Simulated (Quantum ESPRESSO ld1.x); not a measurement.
Question: Species: Ra I. Configuration: [Rn] 7s1.5 7p0.5 (fractional occupations, a model configuration). Method: non-relativistic Kohn-Sham, BLYP, spin-unpolarised, spherical densities, point nucleus; relativity is left out, which matters for an element this heavy; computed with ld1.x of Quantum ESPRESSO 7.5. Some entries of the table are withheld. Estimate them.

orbital,occ.,eigenvalue (hartree),r(max) (bohr),<r^2> (bohr^2)
1s,2,-3365.12,0.011,0.0003947
2s,2,-577.436,0.062,0.006084
2p,6,-557.715,0.048,(1)
3s,2,-142.708,0.167,0.03695
3p,6,-133.162,0.157,0.03379
3d,10,-115.326,0.123,0.02569
4s,2,-34.5715,0.369,0.1694
4p,6,-30.2497,(2),(3)
4d,10,-22.2181,0.354,(4)
4f,14,-11.1742,0.304,0.1702
5s,2,-7.14957,0.770,0.7518
5p,6,-5.55413,0.801,0.8346
5d,10,-2.82325,0.875,1.103
6s,2,-1.05360,1.70,3.943
6p,6,-0.63784,1.89,5.184
7s,1.5,-0.11299,4.44,29.78
7p,0.5,-0.04941,5.69,51.75

Answer: 
(1) 2p <r^2> (bohr^2): 0.004473
(2) 4p r(max) (bohr): 0.366
(3) 4p <r^2> (bohr^2): 0.1710
(4) 4d <r^2> (bohr^2): 0.1725

Timing: the calculation behind this took 0.63 s (wall time) on one thread (processor not recorded).
